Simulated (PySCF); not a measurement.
# ThOS relaxed at several levels

Computed with PySCF 2.14.0, def2-SVP on the ligands, density fitting, scalar-relativistic core potentials, no spin-orbit coupling, vacuum. Each row is relaxed at its own level from the same template. Distances are means of the shortest metal–ligand contacts, charges and spins Mulliken's.

```csv
level,basis on the metal,point group,M–O (Å),M–S (Å),charge on M (e),dipole (D),HOMO–LUMO gap (eV),"strongest infrared band, degenerate modes summed (cm⁻¹)",unstable modes (below −25 cm⁻¹)
TPSS,Stuttgart RSC 1997 with ECP60,Cs,1.878,2.456,0.73,7.52,1.95,–,not given
```

Question: What does the calculation give for B3LYP, Stuttgart RSC 1997 with ECP60?

Answer: point group: Cs, M–O (Å): 1.876, M–S (Å): 2.460, charge on M (e): 0.69, dipole (D): 7.71, HOMO–LUMO gap (eV): 2.79, strongest infrared band, degenerate modes summed (cm⁻¹): 839, unstable modes (below −25 cm⁻¹): 0.
```xyz
3

Th   -0.6340    0.0000    0.2397
O     0.5767    0.0000    1.6721
S     0.3708    0.0000   -2.0054
```

Moved off a saddle point of the template and relaxed again: B3LYP, TPSS. One start shape was tried for each, so a minimum needn't be the lowest isomer.

Cost: 5 timed runs behind this (inputs of 3 atoms) needed 15 s to 2.3 min of wall time each (median 52 s), on 2 threads of Arm Neoverse V1 or Intel Xeon Platinum 8259CL (Skylake/Cascade Lake). The hosts were shared, so the times are rough.
